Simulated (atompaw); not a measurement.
# vanadium (V): PAW (atompaw) pseudisation with PBEsol, scalar-relativistic reference atom.

atompaw 4.2.0.5 input, output lines left out:

```
V 23
GGA-PBESOL scalarrelativistic loggrid 1500 logderivrange -8 5 326
4 4 3 0 0 0
4 0 0
4 1 0
3 2 3
0 0 0
c
c
v
v
c
v
v
v
2
2.40 2.10 1.90 1.95
n
n
y
-0.75
n
custom polynom vanderbiltortho sinc
3 0 troulliermartins
1.30
1.60
1.15
2.40
2.40
2.40
```

Problem. Does the generator finish with these settings?

Solution. Yes, a potential is produced.

Problem. Estimate the cutoffs (Ry, on a coarse ladder) from which the occupation-weighted sum of valence levels, in a spherical-Bessel basis at the reference potential, stays within 10 and 1 mRy of its value at 400 Ry.

Solution. 50 Ry and 90 Ry.

Problem. What does a ghost test show?

Solution. No extra level below or beside the all-electron valence levels (s, p, d, f tested).

Problem. Is the overlap operator S = 1 + Σ q|β⟩⟨β| positive definite (Bessel basis up to 400 Ry)?

Solution. Yes: its lowest eigenvalue is 0.50 (p channel).

Problem. Which valence shell sets the plane-wave cutoff?

Solution. 3p: its level needs 50 Ry to come within 1 mRy, against 25 Ry for 3s.

Time and hardware: the atompaw run behind this took 1.6 s of wall time on one thread (processor not recorded).
